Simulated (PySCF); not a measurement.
## MP2, SCS-MP2 and SOS-MP2 from spin components

System: C2H6NO (SMILES CC([NH3+])=O), charge +1, singlet, geometry from GFN2-xTB. Level: MP2/cc-pVDZ in PySCF. Sums are taken with unrounded values, so a last digit can differ.

PySCF was given this input:
```python
from pyscf import gto, scf, mp

mol = gto.M(
    atom='''
O     0.419742    1.335988    0.185942
C    -0.054338    0.283115    0.038637
N     1.009591   -0.914244   -0.162186
C    -1.419457   -0.234742    0.003078
H     0.773244   -1.741228    0.398216
H    -2.113387    0.595587   -0.125765
H    -1.572434   -0.966171   -0.787665
H    -1.656404   -0.714842    0.955158
H     1.939820   -0.564677    0.109659
H     1.046856   -1.187111   -1.152123
''',
    basis='cc-pvdz',
    charge=1,
    spin=0,
    verbose=4,
    max_memory=1800,
)

mf = scf.RHF(mol)
mf.kernel()

pt = mp.MP2(mf, frozen=4)
pt.kernel()
print('E(MP2) = %.10f' % pt.e_tot)
```

It gave an SCF energy of -208.316612 Eh, a same-spin correlation energy of -0.156605 Eh and an opposite-spin one of -0.471632 Eh.

**Question.** Work out the MP2, SCS-MP2 (6/5 and 1/3) and SOS-MP2 (1.3 and 0) correlation and total energies.

**Answer.** MP2: -0.471632 + (-0.156605) = -0.628237 Eh, total -208.944849 Eh, as the program printed. SCS-MP2: 1.2 × (-0.471632) + (-0.156605)/3 = -0.618160 Eh, total -208.934772 Eh. SOS-MP2: 1.3 × (-0.471632) = -0.613121 Eh, total -208.929734 Eh. Opposite spins carry 75 % of the MP2 correlation; same-spin pairs are already kept apart by exchange.
